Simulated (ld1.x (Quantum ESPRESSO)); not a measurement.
**Transferability test, ultrasoft potential for polonium**

ld1.x (Quantum ESPRESSO) 7.5 input, shortened:

```
&input
   title='Po', zed=84., rel=1, dft='PBESOL', iswitch=3,
   config='[Xe] 4f14 5d10 6s2 6p4'
 /
 &inputp
   pseudotype=3, tm=.true., lloc=-1, rcloc=1.45,
   nlcc=.true., new_core_ps=.true., rcore=1.30
 /
6
6S  1  0   2.00   0.00  1.50  2.05  0.0
6S  1  0   0.00  -0.65  1.50  2.05  0.0
6P  2  1   4.00   0.00  1.40  1.90  0.0
6P  2  1   0.00   1.65  1.40  1.90  0.0
5D  3  2  10.00   0.00  1.65  2.10  0.0
5D  3  2   0.00   1.25  1.65  2.10  0.0
 &test
   configts(1)='5d10 6s2 6p4'
 /
```

Energies are relative to the spin-unpolarised reference configuration 5d10 6s2 6p4; without spin polarisation the order of configurations can differ from experiment.

**Question.** Give the all-electron excitation energy and the error of the potential for: 5d10 6s2 6p3; 5d10 6s2 6p2; 5d10 6s2 6p1; 5d10 6s2 6p4.3; 5d10 6s0 6p6; 5d9 6s2 6p4; 5d10 6s2 6p0.

**Answer.**

| valence configuration | charge | ΔE all-electron (eV) | error AE − PS (meV) |
| --- | --- | --- | --- |
| 5d10 6s2 6p3 | +1 | 9.247 | -11 |
| 5d10 6s2 6p2 | +2 | 26.297 | -57 |
| 5d10 6s2 6p1 | +3 | 51.863 | -176 |
| 5d10 6s2 6p4.3 | -0.3 | -1.392 | +0.3 |
| 5d10 6s0 6p6 | 0 | 23.311 | -103 |
| 5d9 6s2 6p4 | +1 | 39.711 | -468 |
| 5d10 6s2 6p0 | +4 | 86.483 | -420 |

Levels in the configuration 5d10 6s2 6p3:

```
level  all-electron (eV)  pseudo (eV)
   5d            -41.760      -41.819
   6s            -25.064      -25.067
   6p            -13.017      -13.034
```

An occupied level of the Bessel-basis test differs from the generator's by 0.56 Ry, so cutoffs were not judged. Note: ghost states, extra bound levels that the all-electron valence spectrum of the same l lacks: s at -186.7 eV, p at -32.0 eV (other channels not judged).

Run time: the run behind this needed 2.7 s (wall time) on one thread (processor not recorded).
